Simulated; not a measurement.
Ionisation ladder of silicon, from Si to Si10+. Each ion is in the ground configuration listed by NIST, and IE = E(next ion) - E(this ion). All-electron calculation, non-relativistic Kohn-Sham, BLYP, spin-polarised, spherical densities, point nucleus; open shells are filled with parallel spins first. Program: a radial shooting solver on a logarithmic mesh with Libxc functionals.

species  configuration  IE, Delta-SCF (eV)  -e(HOMO) (eV)     HOMO  IE, NIST (eV)       kind  error (eV)
Si        [Ne] 3s2 3p2               8.011          4.340    3p up          8.152       exp.      -0.141
Si+       [Ne] 3s2 3p1              16.128         11.903    3p up         16.346       exp.      -0.218
Si2+          [Ne] 3s2              33.469         28.420       3s         33.493       exp.      -0.024
Si3+          [Ne] 3s1              45.832         40.349    3s up         45.142       exp.      +0.690
Si4+              [Ne]              167.16         148.58       2p         166.77       exp.        +0.4
Si5+      [He] 2s2 2p5              205.76         186.12  2p down         205.28  semi-emp.        +0.5
Si6+      [He] 2s2 2p4              246.12         225.70  2p down         246.57  semi-emp.        -0.5
Si7+      [He] 2s2 2p3              304.53         281.19    2p up         303.59  semi-emp.        +0.9
Si8+      [He] 2s2 2p2              352.43         328.20    2p up          351.3  semi-emp.        +1.1
Si9+      [He] 2s2 2p1              401.43         376.86    2p up         401.38  semi-emp.        0.0
Si10+         [He] 2s2              472.31         453.09       2s         476.27  semi-emp.        -4.0

Reference values: NIST Atomic Spectra Database (exp. = measured, semi-emp. = semi-empirical, theory = theoretical value adopted there). The ionisation energy per charge of the ion left behind rises most, in proportion, at Si4+ ([Ne]), from 11.458 to 33.431 eV. Against the entries that are not theoretical the mean signed error is -0.1 % and the largest -1.7 %. Open shells are spherical and high-spin; term and fine-structure splittings are not resolved.

Time and hardware: 12 timed runs behind this needed 0.05 to 2.8 s of wall time each (median 0.07 s), on one thread (processor not recorded).
